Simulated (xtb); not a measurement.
bromotrifluoromethane (CBrF$_{3}$), singlet, at a GFN2-xTB geometry. Base run: GFN1-xTB (xtb).

Here is a job for xtb.
```
$ xtb mol.xyz --gfn 1 --json

# file mol.xyz
5

F     -1.25521109    -0.59016274    -1.10733380
C     -0.81788382     0.01960982    -0.02293889
F     -1.31527921    -0.58708967     1.03701563
F     -1.24067541     1.26863000    -0.03657222
Br     1.12022270    -0.02685878     0.03141848
```

Variants of this job, named by their change:

```csv
change,ΔE vs base (kcal/mol),HOMO-LUMO gap (eV),dipole (D),G_solv (kcal/mol),SCF cycles
base,0.000,5.35,0.35,-,9
file = coord,0.000,5.35,0.35,-,9
acc = 0.1,0.000,5.35,0.35,-,10
acc = 0.0001,0.000,5.35,0.35,-,12
alpb = cs2,-3.02,5.34,0.42,-3.04,9
acc = 30,0.000,5.35,0.35,-,7
gbsa = chcl3,-2.20,5.33,0.47,-2.25,9
gbsa = methanol,-1.24,5.32,0.48,-1.31,9
alpb = chcl3,-0.93,5.33,0.45,-0.98,9
acc = 1000,0.000,5.35,0.35,-,7
```

ALPB and GBSA are two models with their own fitted parameters for each solvent, which aren't always the measured dielectric constant.
